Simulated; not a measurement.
The numbers below are computed, except where a source is named.
All-electron atom: Db4+ in [Rn] 5f14 6d1 (the NIST ground configuration).

Code: a radial shooting solver on a logarithmic mesh with Libxc functionals. Model: non-relativistic Kohn-Sham, PBE, spin-polarised, spherical densities, point nucleus; open shells are filled with parallel spins first (spin-orbit coupling, left out, can overturn this in heavy ions); relativity is left out, which matters for an element this heavy.

Energy parts (eV):
| part | energy |
|---|---|
| total | -955874.82 |
| kinetic | 955709.06 |
| electron-nucleus | -2264103.73 |
| Hartree | 367222.23 |
| exchange-correlation | -14702.39 |

Orbitals (lengths in bohr, moments of r in powers of bohr):
orbital,occ.,eigenvalue (eV),<r^2>
1s up,1,-132225.8,0.0002765
1s down,1,-132225.8,0.0002765
2s up,1,-23585.81,0.004203
2s down,1,-23585.78,0.004203
2p up,3,-22922.37,0.003075
2p down,3,-22922.34,0.003075
3s up,1,-6233.126,0.02482
3s down,1,-6233.117,0.02482
3p up,3,-5898.780,0.02249
3p down,3,-5898.771,0.02249
3d up,5,-5273.873,0.01681
3d down,5,-5273.855,0.01681
4s up,1,-1710.709,0.1065
4s down,1,-1710.692,0.1065
4p up,3,-1549.026,0.1054
4p down,3,-1549.006,0.1054
4d up,5,-1245.609,0.1013
4d down,5,-1245.585,0.1013
4f up,7,-819.4759,0.08842
4f down,7,-819.4534,0.08842
5s up,1,-415.1934,0.4202
5s down,1,-415.1508,0.4202
5p up,3,-347.1938,0.4478
5p down,3,-347.1524,0.4478
5d up,5,-225.1208,0.5231
5d down,5,-225.0749,0.5229
5f up,7,-75.4745,0.8380
5f down,7,-75.3487,0.8337
6s up,1,-90.5707,2.027
6s down,1,-90.0045,2.017
6p up,3,-70.4423,2.453
6p down,3,-69.7729,2.441
6d up,1,-40.1513,4.113
6d down,0,-39.3408,4.110

The highest occupied level is 6d up at -40.151 eV. Spin moment in Bohr magnetons: 1. The spin density at the nucleus is -1.343 e/bohr^3 (1s -0.006, 2s -0.028, 3s -0.037, 4s 0.004, 5s 0.099, 6s -1.375). The density falls to 0.001 e/bohr^3 at r = 3.28 bohr. Virial ratio -V/T = 2.00017.

Cost: the run behind this needed 0.26 s of wall time on one thread (processor not recorded).
